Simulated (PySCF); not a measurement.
Here is a job for PySCF, on methanethiol with one S–H bond stretched to 1.8 times its length. The answers below are for the first, restricted (RHF) solution, which is unstable towards UHF.
```python
from pyscf import gto, scf

mol = gto.Mole()
mol.atom = '''
    C    -0.05927499    1.15601846    0.01107955
    S    -0.04290118   -0.66526221   -0.00699584
    H     2.34172905   -0.90257813    0.00982356
    H    -1.10311348    1.45230554    0.00564055
    H     0.42444570    1.51749985    0.91319673
    H     0.43884321    1.53538357   -0.87572948
'''
mol.basis = 'cc-pvdz'
mol.verbose = 3
mol.build()

mf = scf.RHF(mol)
mf.kernel()
mo_i, mo_e, stable_i, stable_e = mf.stability(internal=True, external=True, return_status=True, nroots=6, tol=1e-6)
print('internally stable:', stable_i, ' externally stable:', stable_e)
if not stable_e:
    umf = mf.to_uhf() if not hasattr(mf, 'xc') else mf.to_uks()
    umf.scf_summary = {}
    umf.kernel(umf.make_rdm1(mo_e, umf.mo_occ))
```

Q: Predict the HOMO energy from HF/cc-pVDZ in PySCF.

A: -9.99 eV

Q: Give the Mulliken (on the basis functions themselves) charges in atom order at the level HF/cc-pVDZ.

A: C1 -0.14, S2 -0.07, H3 -0.03, H4 0.08, H5 0.08, H6 0.08

Q: Estimate the number of basis functions that HF/cc-pVDZ returns for this input.

A: 52

Q: Give the total energy at the level HF/cc-pVDZ.

A: -437.5733 Eh for RHF. The broken-symmetry UHF solution that the job then follows lies lower, at -437.6281 Eh.

Q: Predict the nuclear repulsion energy from HF/cc-pVDZ.

A: 53.1386 Eh
